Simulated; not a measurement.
One geometry of GeCl(vinyl)3 (C6H9ClGe), several levels of theory.

```yaml
crystal:
  periodic: [false, false, false]
  atoms:
    - {symbol: Ge, position_ang: [-0.000188, -0.003046, -0.006313]}
    - {symbol: Cl, position_ang: [0.021097, 0.009331, 2.191550]}
    - {symbol: C, position_ang: [1.834134, -0.290147, -0.593933]}
    - {symbol: C, position_ang: [2.870947, -0.436640, 0.236738]}
    - {symbol: H, position_ang: [2.002508, -0.330825, -1.678649]}
    - {symbol: H, position_ang: [2.743582, -0.401400, 1.323909]}
    - {symbol: H, position_ang: [3.889757, -0.597227, -0.134273]}
    - {symbol: C, position_ang: [-0.679672, 1.729483, -0.580206]}
    - {symbol: C, position_ang: [-1.040649, 2.705918, 0.258064]}
    - {symbol: H, position_ang: [-0.762058, 1.891049, -1.663574]}
    - {symbol: H, position_ang: [-0.973412, 2.582702, 1.344198]}
    - {symbol: H, position_ang: [-1.418527, 3.668471, -0.105375]}
    - {symbol: C, position_ang: [-1.171642, -1.457258, -0.558866]}
    - {symbol: C, position_ang: [-1.824260, -2.255832, 0.291315]}
    - {symbol: H, position_ang: [-1.287367, -1.611789, -1.640243]}
    - {symbol: H, position_ang: [-1.731945, -2.135801, 1.375999]}
    - {symbol: H, position_ang: [-2.472295, -3.066990, -0.060350]}
basis:
  gaussian: {orbitals: def2-TZVP, initial_orbitals: start.molden}
hamiltonian: {xc: {name: r2SCANh}, dispersion: d4}
scf: {omitted_lower_state_checks: [starts]}
output: {orbitals: {seedname: orbitals}}
```

The file start.molden holds the orbitals of an earlier run on this structure, at another level or in another basis.

```sh
$ dft run in.yaml --threads 4 --pin off --events-out ev --progress --plain --max-ram 4787MiB
```

Shortened log:

```
Functional definition: r2SCANh
2109 factors; their error is unknown
mean field evaluation 1: about -75406.1176 eV, gradient 8.1e0 eV
mean field evaluation 2: about -75406.1578 eV, gradient 5.4e-2 eV
mean field evaluation 4: about -75406.2452 eV, gradient 5.0e-4 eV
mean field -75406.24519842 eV, -2771.1283988531 hartree, gradient 9.5e-6 eV, S^2 0.000000; 0 other end points of the search recorded, 0 dependent functions left out
reference -75406.24521255 eV, -2771.1283993725 hartree; 47, 47 occupied and 278, 278 virtual orbitals, 2109 factors
Total energy: -75406.38792449 eV, -2771.1336439395 hartree
Checks for a lower state left out: starts
```

It took 26 s on 4 threads of Intel Xeon on a shared host, peak host memory 1.3 GiB.

First input, but with `gaussian: {orbitals: STO-3G}`, `hamiltonian: {xc: hf}` (abridged; 1.5 s):

```
Functional definition: HF
mean field -74449.57534158 eV, -2735.9714300685 hartree, gradient 1.1e-5 eV, S^2 0.000000
Total energy: -74449.57534158 eV, -2735.9714300685 hartree
Checks for a lower state left out: starts
```

First input, but with `gaussian: {orbitals: def2-TZVPD, initial_orbitals: start.molden}`, `hamiltonian: {xc: pbe0, dispersion: d4}` (abridged; 29 s):

```
Functional definition: PBE0
mean field -75392.63316915 eV, -2770.6281660042 hartree, gradient 1.5e-5 eV, S^2 0.000000
Total energy: -75393.06115692 eV, -2770.6438942645 hartree
Checks for a lower state left out: starts
```

As the first input, with `hamiltonian: {xc: r2scan, dispersion: d4}`, `output: {forces: true, orbitals: {seedname: orbitals}}` (abridged; 27 s):

```
Functional definition: r2SCAN
mean field -75406.78729405 eV, -2771.1483205003 hartree, gradient 2.7e-5 eV, S^2 0.000000
Total energy: -75406.92039815 eV, -2771.1532119856 hartree
Atom 0 force     0.000756     0.005533     0.264618 eV/Å
Atom 1 force    -0.003859    -0.001841    -0.380310 eV/Å
Atom 2 force     0.250702    -0.040811     0.041872 eV/Å
Atom 3 force    -0.100195     0.017227    -0.060703 eV/Å
Atom 4 force    -0.034673     0.008290     0.282752 eV/Å
Atom 5 force     0.038771    -0.013659    -0.317055 eV/Å
Atom 6 force    -0.301372     0.048331     0.092773 eV/Å
Atom 7 force    -0.089483     0.236686     0.044848 eV/Å
Atom 8 force     0.034166    -0.094571    -0.061887 eV/Å
Atom 9 force     0.018260    -0.032640     0.282166 eV/Å
Atom 10 force    -0.020098     0.037943    -0.316678 eV/Å
Atom 11 force     0.111156    -0.284447     0.090405 eV/Å
Atom 12 force    -0.161066    -0.194544     0.046620 eV/Å
Atom 13 force     0.081790     0.058337    -0.061994 eV/Å
Atom 14 force     0.023233     0.033648     0.282359 eV/Å
Atom 15 force    -0.033694    -0.031268    -0.317319 eV/Å
Atom 16 force     0.185606     0.247784     0.087533 eV/Å
Dipole moment:    -0.003610    -0.003253    -0.469881 e Å
Checks for a lower state left out: starts
```

The first input with `correlation: {method: mp2}` and without the key `hamiltonian` (abridged; 26 s):

```
Functional definition: HF
mean field -75304.71976357 eV, -2767.3974079388 hartree, gradient 5.5e-6 eV, S^2 0.000000
20 core orbitals not correlated: weight in the atoms' cores, before any rotation towards them, 1.000 or more for the frozen orbitals, at most 0.000 for the correlated occupied ones
second order -37.53839209 eV of doubles, -0.00000000 eV of singles
Total energy: -75342.25815566 eV, -2768.7769184038 hartree
Checks for a lower state left out: starts
```

As the first input, with `gaussian: {orbitals: def2-SVP, initial_orbitals: start.molden}`, `correlation: {method: ccsd_t}` and without the key `hamiltonian` (abridged; 2.4 min):

```
Functional definition: HF
mean field -75286.32250845 eV, -2766.7213212833 hartree, gradient 1.3e-6 eV, S^2 0.000000; unrestricted orbitals would lower it
20 core orbitals not correlated: weight in the atoms' cores, before any rotation towards them, 1.000 or more for the frozen orbitals, at most 0.000 for the correlated occupied ones
second order -31.29066700 eV of doubles, -0.00000000 eV of singles
cycle   1  -32.13340865 eV  change   -8.4e-1 eV  update   1.3e-1
cycle   2  -33.07985939 eV  change   -9.5e-1 eV  update   4.3e-2
cycle   3  -33.25684056 eV  change   -1.8e-1 eV  update   1.9e-2
cycle   4  -33.25990831 eV  change   -3.1e-3 eV  update   5.5e-3
cycle   5  -33.26247711 eV  change   -2.6e-3 eV  update   1.9e-3
cycle   6  -33.26253804 eV  change   -6.1e-5 eV  update   5.0e-4
cycle   7  -33.26259782 eV  change   -6.0e-5 eV  update   1.7e-4
cycle   8  -33.26266175 eV  change   -6.4e-5 eV  update   5.1e-5
perturbative correction -1.21111046 eV, -0.0445074885 hartree
Total energy: -75320.79628066 eV, -2767.9882090448 hartree
Checks for a lower state left out: starts
```

The first input with `hamiltonian: {xc: {name: r2SCAN0}, dispersion: d4}` (abridged; 31 s):

```
Functional definition: r2SCAN0
mean field -75405.48950395 eV, -2771.1006275935 hartree, gradient 2.0e-5 eV, S^2 0.000000
Total energy: -75405.64674677 eV, -2771.1064061606 hartree
Checks for a lower state left out: starts
```

Geometry: B3LYP-D4/def2-SVP.

Correlated methods freeze 20 core orbitals; core or outer-core shells of Ge are correlated, in sets that lack core-valence functions. The restricted singlet is unstable towards broken spin symmetry in Hartree–Fock (as tested in another run); at HF/STO-3G, MP2/def2-TZVP this wasn't settled. At CCSD(T)/def2-SVP the restricted singlet (for correlated methods, its reference) is unstable: a solution with broken spin symmetry lies lower.
